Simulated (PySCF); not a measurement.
**Question.** Give a PBE0-D3(BJ)/def2-SVP geometry of 2-vinylpyridine, `C=CC1=CC=CC=N1`.

**Answer.** 
```xyz
15
C7H7N angstrom
C      2.854    0.092    0.438
C      1.824   -0.691    0.099
C      0.431   -0.227    0.032
C     -0.592   -1.116   -0.332
C     -1.903   -0.655   -0.389
C     -2.158    0.678   -0.083
C     -1.074    1.487    0.269
N      0.177    1.056    0.325
H      2.683    1.143    0.684
H      3.874   -0.296    0.475
H      1.990   -1.745   -0.149
H     -0.352   -2.156   -0.565
H     -2.716   -1.330   -0.670
H     -3.169    1.089   -0.113
H     -1.237    2.543    0.517
```

Any rigid rotation of these coordinates is as good. Atoms count from 1 in this order. The 6-membered ring C3–C4–C5–C6–C7–N8 has internal angles of 117.9° to 123.7° (sum 720°, against 720° for a flat polygon); it is planar, 0.00 Å rms from its mean plane, widest ring torsion 0°. Of the pairs four or more bonds apart, N8···H9 is among the closest relative to their van der Waals radii: 2.53 Å, 92 % of the sum of Bondi's values. The C–C distances run from 1.337 Å (C1=C2, drawn double) to 1.470 Å (C2–C3, drawn single), a spread of 0.133 Å. The 8 heavy atoms lie in one plane (0.000 Å rms).

Bonds between heavy atoms (Å): C1=C2 1.337, C2–C3 1.470, C3–C4 1.403, C4–C5 1.391, C5–C6 1.391, C6–C7 1.398, C7–N8 1.324, C3–N8 1.340.

Computed, not measured: PySCF, PBE0-D3(BJ)/def2-SVP geometry optimisation, gas phase.

Point group: Cs (every atom within 0.08 Å of its image). PBE0-D3(BJ)/def2-SVP frequencies: not computed here. The numbers are those of one conformer (C1–C2–C3–C4 180°).

Time and hardware: the PBE0-D3(BJ)/def2-SVP geometry optimisation behind this (15 atoms in its input) needed 33 s on one thread of Arm Neoverse V1, with a peak memory of 0.72 GiB. The host was shared, so the time is rough.
